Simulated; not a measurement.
# Reading a saddle point

A first-order saddle point of Si2NH5F3, doublet, PBE0-D4/def2-TZVP, with one imaginary mode of 892i cm⁻¹:

H1  (-0.169, 0.336, 0.833)
N2  (-0.597, -1.051, 0.686)
Si3  (-0.748, -1.367, -1.036)
Si4  (0.706, 1.657, 0.760)
F5  (2.089, 1.423, 1.482)
F6  (0.002, 2.892, 1.440)
F7  (1.001, 2.030, -0.745)
H8  (0.202, -1.512, 1.125)
H9  (-1.382, -2.707, -1.153)
H10  (-1.638, -0.324, -1.598)
H11  (0.533, -1.377, -1.795)
(Å)

Computed with an electronic-structure code (basis: def2-TZVPP and def2-QZVPP); correlated methods freeze the cores; orbitals are unrestricted. Extrapolation: Hartree–Fock as exp(−7.88 √X), correlation as X^−2.97.

Problem. Which contacts change along the imaginary mode, and what lies on either side? (Judge from chemistry; the calculation decides.)

Solution. Computed: The step is SiF₃ ([F][Si]([F])[F]) + SiNH₅ ([NH2][SiH3]) → SiHF₃ ([F][SiH]([F])[F]) + SiNH₄ ([NH][SiH3]), with the molecules in contact on both sides. Shortening one way: H1–Si4; lengthening the same way: H1–N2.
| pair | one side (Å) | saddle (Å) | other side (Å) |
| --- | --- | --- | --- |
| H1–Si4 | 2.70 | 1.59 | 1.46 |
| H1–N2 | 1.01 | 1.46 | 2.64 |

Problem. Which side is lower, and how far does the saddle lie above each? (An estimate is asked for; the value comes from the calculation.)

Solution. The calculation gives: The side with H1–N2 short is lower by 70.8 kJ/mol; the saddle lies 120.6 kJ/mol above it and 49.8 kJ/mol above the other (CCSD(T) at an estimated basis limit (MP2 extrapolated from triple and quadruple zeta, plus CCSD(T) − MP2 in triple zeta); electronic energies).

T1 diagnostic: at most 0.017. ⟨S²⟩ of the unrestricted Hartree–Fock references: 0.75 to 0.78 (a pure state has 0.75).

Radical steps of this kind take place in plasma deposition and etching.

Labels in which every atom is bracketed show which atoms are joined, not bond orders.

For scale, one of the runs: CCSD(T)/def2-TZVPP, 278 basis functions, launched by `dft run in.yaml --threads 4 --pin off --events-out ev --progress --plain --max-ram 63488MiB --backend cuda --devices 0, --max-vram 37GiB`. The run took 15 s on 4 CPU threads of an AMD EPYC 7R13 and a share of one NVIDIA H100 (shared host), with 0.9 GiB of host memory at its peak.
